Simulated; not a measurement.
Molecule: bis(ethenyl)borinic acid, C4H7BO, net charge 0, singlet state. SMILES: C=CB(O)C=C
Structure (B3LYP-D3(BJ)/def2-TZVP minimum search):
```xyz
13

C      2.5346    -0.3157    -0.0898
C      1.3031    -0.8205     0.0139
B      0.0180     0.0561     0.0729
O      0.1773     1.4135     0.0237
C     -1.4010    -0.5974     0.1721
C     -2.5428     0.0124    -0.1508
H      3.4202    -0.9404    -0.1343
H      2.6957     0.7557    -0.1338
H      1.2014    -1.9029     0.0539
H     -0.6462     1.9041     0.1098
H     -1.4667    -1.6380     0.4833
H     -3.5074    -0.4801    -0.1001
H     -2.5683     1.0397    -0.5058
```
Charge 0, spin multiplicity 1.

Wanted: atomisation energy (electronic, to ground-state atoms), in kcal/mol. Valence correlation only, unless marked. UHF or UKS for open shells. Spin-orbit coupling is left out. Non-relativistic. The coupled-cluster limit lacks core correlation, which all-electron functionals hold. Basis-set limits of correlation are two-point, X^-3; Hartree-Fock from the larger set.

The Hartree-Fock reference is unstable (checked in the largest basis), which strains HF and MP2. 

```tsv
level	program	atomisation energy (kcal/mol)
PBE0/def2-QZVPP	unnamed code	1348.3
HSE06-D4/def2-TZVPD	unnamed code + dftd4	?
CAM-B3LYP-D3(BJ)/def2-TZVPD	unnamed code + dftd3	1347.4
CAM-B3LYP-D4/def2-TZVPD	unnamed code + dftd4	1347.6
CCSD(T)/CBS(cc-pVTZ,cc-pVQZ)	unnamed code	?
```

Problem. Some entries are withheld; supply them.

Solution. 
- HSE06-D4/def2-TZVPD, atomisation energy (kcal/mol): 1352.3
- CCSD(T)/CBS(cc-pVTZ,cc-pVQZ), atomisation energy (kcal/mol): 1338.7
